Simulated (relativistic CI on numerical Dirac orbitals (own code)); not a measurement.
Calculated at this level of theory: Dirac-Coulomb-Breit CI, separate exchange-only KLI orbitals for each configuration, a model potential for QED, unscaled Slater integrals (own radial code, finite nucleus).

The strongest absorption lines from the ground level of an ion, among the configurations computed and to levels below about 304 eV (vacuum wavelength in Å, gf): 47.229 (27), 58.374 (0.22), 64.917 (0.39), 81.177 (2.8), 82.598 (1.3), 85.428 (0.72), 112.65 (1.7), 149.97 (3.3).

**Question.** Which ion is it?
A. Ts XVI
B. Ts XVIII
C. Ts XX
D. Mc XVI

**Answer.** B. Ts XVIII has 100 electrons and the ground level 5f¹⁴6s²6p⁶ ¹S0; the strongest line goes to 5f¹³6s²6p⁶5g ¹P°1. The pattern of lines fixes the number of electrons, and along that sequence the line energies rise steadily with the charge (about as its square where n changes within one kind of shell, about linearly where n is kept but much faster in heavy ions where fine structure, which grows about as Z⁴, sets the gap, and irregularly where shells cross), which fixes Z. Configurations outside the model, such as inner-shell arrays, can give stronger lines. At this charge energies of transitions that change n are usually good to better than 1 %, and those within a shell (Δn = 0) to a few per cent.

LS names give the leading component of a level, which can be under half, so a name can repeat, a term be missing and a line seem to break the LS rules.

Time and hardware: the run behind this took 1.5 s (wall time) on one thread of Arm Neoverse V1. The host was shared with other jobs, which can slow a run.
